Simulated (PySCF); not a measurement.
# A survey of $^{31}$P NMR shifts

Calculated, not measured (PySCF 2.14): shielding tensors at PBE0/pcSseg-1 (GIAO), geometry from GFN2-xTB. No solvent, equivalent nuclei averaged, single conformer, non-relativistic.

Shieldings were converted by a linear fit to measured shifts: $^{31}$P (scatter 18.1 ppm rms vs H3PO4, solution or neat liquid). A few per cent of atoms miss by over 2 rms, more outside the fitted compound classes.

Q: Give the $^{31}$P shifts of `C=C[P@](C)(=S)CSC`, `c1n[nH]cp1`.

A: 
```json
{"compound": "C=C[P@](C)(=S)CSC", "environment": "phosphorus bonded to 3 C, S", "δ (ppm)": "25.0"}
{"compound": "c1n[nH]cp1", "environment": "phosphorus bonded to 2 C, in a 5-membered ring", "δ (ppm)": "91.7"}
```

Q: Order these by $^{31}$P shift, lowest first.
A. Cc1occ(C2CC2)p1
B. C[P@@H](=O)c1ccccc1
C. CCn1cpc(C)c1
D. CP(C)(=S)CCC#N
E. C=CC1=C(C)P1NC

A: E (-119.2 ppm, phosphorus bonded to 2 C, N, in a 3-membered ring), B (-6.5 ppm, phosphorus bonded to 2 C, O, H), D (26.2 ppm, phosphorus bonded to 3 C, S), A (95.3 ppm, phosphorus bonded to 2 C, in a 5-membered ring), C (112.9 ppm, phosphorus bonded to 2 C, in a 5-membered ring).

Cost: 7 timed runs behind this (PBE0/pcSseg-1 NMR shielding; inputs of 8 to 19 atoms) took 5.7 s to 2.1 min of wall time each (median 63 s), on one thread of Arm Neoverse N1 or Arm Neoverse V1 (where recorded). Some hosts were shared, so the times are rough.
